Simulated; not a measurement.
Np26+, configuration [Kr] 4d10 4f14 5s2 5p5 (the NIST ground configuration).

Method: Dirac Kohn-Sham, PBE, spin-unpolarised, spherical densities, finite nucleus; open shells fill j = l - 1/2 first; Fermi nuclear charge, rms radius 5.7436 fm; computed with a radial shooting solver on a logarithmic mesh with Libxc functionals.

Energy parts (hartree):
part                       energy
total                 -28591.9391
kinetic                35227.1530
electron-nucleus      -72289.8919
Hartree                 8932.6712
exchange-correlation    -461.8714

Orbitals (lengths in bohr, moments of r in powers of bohr; <r^-3> diverges for s and p1/2; r(max) is where P^2 peaks):
1s1/2: occ. 2; eigenvalue (hartree) -4388.468; r(max) 0.007972; <r^2> 0.0002542; <1/r> 124.8; small-component weight 1.30e-01
2s1/2: occ. 2; eigenvalue (hartree) -843.2765; r(max) 0.04777; <r^2> 0.003736; <1/r> 31.65; small-component weight 3.08e-02
2p1/2: occ. 2; eigenvalue (hartree) -815.2526; r(max) 0.03397; <r^2> 0.002564; <1/r> 31.64; small-component weight 3.10e-02
2p3/2: occ. 4; eigenvalue (hartree) -666.7868; <r^-3> 36770; r(max) 0.04303; <r^2> 0.003727; <1/r> 23.08; small-component weight 2.61e-02
3s1/2: occ. 2; eigenvalue (hartree) -231.7223; r(max) 0.1348; <r^2> 0.02413; <1/r> 11.52; small-component weight 1.06e-02
3p1/2: occ. 2; eigenvalue (hartree) -218.7957; r(max) 0.1246; <r^2> 0.02162; <1/r> 11.44; small-component weight 1.06e-02
3p3/2: occ. 4; eigenvalue (hartree) -184.4161; <r^-3> 9185; r(max) 0.1426; <r^2> 0.02770; <1/r> 9.171; small-component weight 9.15e-03
3d3/2: occ. 4; eigenvalue (hartree) -163.7402; <r^-3> 1638; r(max) 0.1095; <r^2> 0.02074; <1/r> 9.075; small-component weight 9.04e-03
3d5/2: occ. 6; eigenvalue (hartree) -156.7920; <r^-3> 1252; r(max) 0.1143; <r^2> 0.02235; <1/r> 8.623; small-component weight 8.68e-03
4s1/2: occ. 2; eigenvalue (hartree) -76.88752; r(max) 0.2992; <r^2> 0.1107; <1/r> 4.965; small-component weight 3.91e-03
4p1/2: occ. 2; eigenvalue (hartree) -70.99294; r(max) 0.2948; <r^2> 0.1100; <1/r> 4.861; small-component weight 3.81e-03
4p3/2: occ. 4; eigenvalue (hartree) -61.85999; <r^-3> 2476; r(max) 0.3291; <r^2> 0.1362; <1/r> 4.086; small-component weight 3.27e-03
4d3/2: occ. 4; eigenvalue (hartree) -52.41069; <r^-3> 417.4; r(max) 0.3162; <r^2> 0.1341; <1/r> 3.915; small-component weight 3.07e-03
4d5/2: occ. 6; eigenvalue (hartree) -50.71707; <r^-3> 311.1; r(max) 0.3259; <r^2> 0.1422; <1/r> 3.758; small-component weight 2.93e-03
4f5/2: occ. 6; eigenvalue (hartree) -38.30279; <r^-3> 78.52; r(max) 0.2751; <r^2> 0.1314; <1/r> 3.515; small-component weight 2.61e-03
4f7/2: occ. 8; eigenvalue (hartree) -37.84699; <r^-3> 73.49; r(max) 0.2793; <r^2> 0.1351; <1/r> 3.456; small-component weight 2.56e-03
5s1/2: occ. 2; eigenvalue (hartree) -33.82356; r(max) 0.6033; <r^2> 0.4234; <1/r> 2.361; small-component weight 1.46e-03
5p1/2: occ. 2; eigenvalue (hartree) -31.35559; r(max) 0.6152; <r^2> 0.4451; <1/r> 2.277; small-component weight 1.39e-03
5p3/2: occ. 3; eigenvalue (hartree) -28.67763; <r^-3> 747.7; r(max) 0.6744; <r^2> 0.5270; <1/r> 2.014; small-component weight 1.24e-03

The highest occupied level is 5p3/2 at -780.36 eV. For comparison, the ionisation energy in NIST's Atomic Spectra Database is 810 eV (theoretical). In exact Kohn-Sham theory the highest level is minus the ionisation energy; the functional's error, spin-orbit coupling or QED terms that a run lacks, the filling of open shells and the uncertainty of a tabulated value can all part the two. The density falls to 0.001 e/bohr^3 at r = 1.51 bohr. The electron density at the nucleus is 6.756e+06 e/bohr^3. Summed over all electrons, <r^2> = 8.010 bohr^2, which gives a Langevin (diamagnetic) susceptibility term of -6.34 x 10^-6 cm^3/mol.

Beside tabulated values, note that spin-unpolarised runs miss the spin-polarisation part of the exchange energy of open shells.

Time and hardware: the run behind this took 0.14 s of wall time on one thread (processor not recorded).
